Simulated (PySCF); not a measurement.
Isomers of C7H9N. Computed with PySCF 2.14.0, density-fitted response routines, TDDFT B3LYP/def2-SVPD, vertical, gas phase, core orbitals frozen in the response. Geometries: PBE0-D3(BJ)/def2-SVP; one conformer of each isolated species. Triplets are in the Tamm–Dancoff approximation.

A. `[H]/N=C\C1C=CCC=C1`
B. `C=C/C=C(\C=C)N=C`
C. `CCC1=CC=CC=N1`

Lowest singlet levels (six at most, fewer where fewer were computed) with oscillator strengths:

1. 248 nm (f 0.004); 221 nm (f 0.001); 214 nm (f 0.007); 200 nm (f 0.001); 197 nm (f 0.012); 192 nm (f 0.013)
2. 262 nm (f 0.004); 244 nm (f 0.000); 231 nm (f 0.057); 201 nm (f 0.070); 183 nm (f 0.000); 183 nm (f 0.014); T1 4.12 eV
3. 326 nm (f 0.201); 277 nm (f 0.287); 267 nm (f 0.221); 231 nm (f 0.018); 222 nm (f 0.086); 214 nm (f 0.015)

Question: Match each spectrum to its molecule.

Answer: 1 = A, 2 = C, 3 = B.
- A: S1 at 5.01 eV, HOMO→LUMO (82%); Löwdin shares by element: HOMO carbon 41% or more, nitrogen 17% (atoms not listed hold the other 41%); LUMO carbon 43% or more, nitrogen 22% (atoms not listed hold the other 35%); HOMO -6.77 and LUMO -0.67 eV.
- B: S1 at 3.80 eV, HOMO→LUMO (64%), HOMO→LUMO+1 (30%); Löwdin shares by element: HOMO carbon 63% or more (atoms not listed hold the other 37%); LUMO carbon 54% or more (atoms not listed hold the other 46%); HOMO -5.91 and LUMO -1.82 eV.
- C: S1 at 4.74 eV, HOMO→LUMO (99%); Löwdin shares by element: HOMO nitrogen 58%, carbon 25% or more (atoms not listed hold the other 17%); LUMO carbon 47% or more, nitrogen 22% (atoms not listed hold the other 31%); HOMO -7.06 and LUMO -1.01 eV.

Time and hardware: 3 timed runs behind this (TDDFT B3LYP/def2-SVPD; inputs of 17 atoms) took 44 s to 4.8 min of wall time each, on one thread of Arm Neoverse V1 (where recorded). Some hosts were shared with other jobs, which can slow a run.
